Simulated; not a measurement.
Reactions of C$_{2}$H$_{5}$FGe (`C[CH2][Ge][F]`).

Computed with an electronic-structure code on PBE0-D4/def2-TZVP structures; ΔE is electronic, products minus reactants. CCSD(T)/CBS adds triple-zeta CCSD(T) − MP2 to the extrapolated MP2 energy (def2 sets, frozen cores). This one scheme is used for every species. DFT in def2-TZVPP. B3LYP here is the variant with VWN-RPA as its local correlation; programs differ in this. Elements past krypton have def2 core potentials. For Ge, Sn outer-core shells are correlated without core-valence functions, which leaves a few kJ/mol of doubt a bond. Scalar relativity is left out up to krypton. One conformer a species, not always the lowest.

| reaction | B3LYP-D4 (kcal/mol) | B2PLYP (kcal/mol) | HF/CBS(def2) (kcal/mol) | PBE-D4 (kcal/mol) | CCSD(T)/CBS(def2) (kcal/mol) |
| --- | --- | --- | --- | --- | --- |
| `C[CH2][Ge][F]` + CH₃SH → `C[S][Ge][F]` + `CC` | -33.0 | -32.3 | -29.4 | -33.6 | -30.3 |
| `C[CH2][Ge][F]` + `CNC` → `C[N](C)[Ge][F]` + `CC` | -29.3 | -29.4 | -25.8 | -28.8 | -28.4 |
| `C[CH2][Ge][F]` + `C=CB(F)CC` → `C[CH2][Ge][CH2]C` + `C=CB(F)F` | -2.1 | -2.2 | -2.6 | -1.7 | -4.2 |
| `C[CH2][Ge][F]` + `CS[CH2][ZnH]` → `C[S][Ge][F]` + `CC[CH2][ZnH]` | -30.3 | -29.9 | -27.8 | -30.5 | -28.0 |
| `C[CH2][Ge][F]` + CH₃OH → `C[O][Ge][F]` + `CC` | -33.5 | -34.1 | -33.2 | -32.1 | -31.3 |
| `C[CH2][Ge][F]` + `C[Si](O)(F)Cl` → `CCO[Si](C)(F)Cl` + `[F][GeH]` | 16.6 | 18.2 | 13.8 | 18.5 | 19.7 |
| `C[CH2][Ge][F]` + `[OH][SnH2][OH]` → `C[O][SnH2][OH]` + `[CH3][Ge][F]` | 11.6 | 12.1 | 9.3 | 12.7 | 13.1 |
| `C[CH2][Ge][F]` + `CCO` → `CCOCC` + `[F][GeH]` | 14.9 | 15.7 | 12.0 | 16.2 | 17.4 |
| `C[CH2][Ge][F]` + `N=C(F)F` → `CN=C(F)F` + `[CH3][Ge][F]` | 2.8 | 2.8 | 2.1 | 3.1 | 3.9 |
| `C[CH2][Ge][F]` + `O[SiH3]` → `[F][Ge][O][SiH3]` + `CC` | -35.6 | -35.9 | -37.3 | -33.3 | -33.6 |

Largest T1 diagnostic: 0.015, for `C[O][Ge][F]`.

Wall times of runs on species here (3 to 15 atoms): PBE-D4/def2-TZVPP single point (25 runs), 0.4 to 11 s each on 2 to 4 threads, plus one NVIDIA H100 GPU for 2 of the runs; PBE0-D4/def2-TZVP vibrational analysis (21 runs), 7.5 s to 3.3 min each on 2 to 4 threads, plus one NVIDIA H100 GPU for one of the runs. They ran on various AMD EPYC, Arm Neoverse and Intel Xeon processors (where recorded). Some hosts and some GPUs were shared with other jobs. The program was a development build.
